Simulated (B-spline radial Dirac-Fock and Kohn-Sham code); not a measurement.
# Elastic and transport cross sections of thorium for electrons

Level of theory: relativistic (Dirac) partial waves in the static field of the Dirac-Fock atom with Furness-McCarthy exchange, without polarisation or absorption potentials; a radial B-spline solver. Below a few hundred eV the neglected polarisation potential matters, most of all at small angles. σ_tr1 and σ_tr2 weight the cross section with 1 − P₁ and 1 − P₂ of cos θ; "backward" is the share scattered beyond 90°.

```
energy (eV)  σ (a₀²)  σ_tr1 (a₀²)  σ_tr2 (a₀²)  σ/σ_tr1  backward (%)
         50     65.8         23.4         17.0     2.82            18
       72.2     51.6         21.6         18.0     2.39            21
       79.5     47.6         20.6         18.6     2.31            22
         80     47.4         20.5         18.6     2.31            22
       80.1     47.3         20.5         18.6     2.30            22
       81.1     46.8         20.4         18.7     2.30            22
       83.2     45.8         20.0         18.8     2.28            22
       95.5     40.6         18.0         18.9     2.26            21
         98        ?            ?            ?        ?             ?
        100     39.0         17.2         18.7     2.27            20
        116     34.6         14.6         17.6     2.37            18
        145     30.3         11.0         14.9     2.76            13
        168     28.7         9.05         13.1     3.17            10
```

Problem. Fill in the row for 98 eV.

Solution. σ = 39.7 a₀², σ_tr1 = 17.6 a₀², σ_tr2 = 18.8 a₀², σ/σ_tr1 = 2.26, backward 21 %. The ratio σ/σ_tr1 is roughly the number of elastic collisions that randomise the direction.

Values without a named source are computed, but for edge energies of neutral atoms, which are taken from tables.
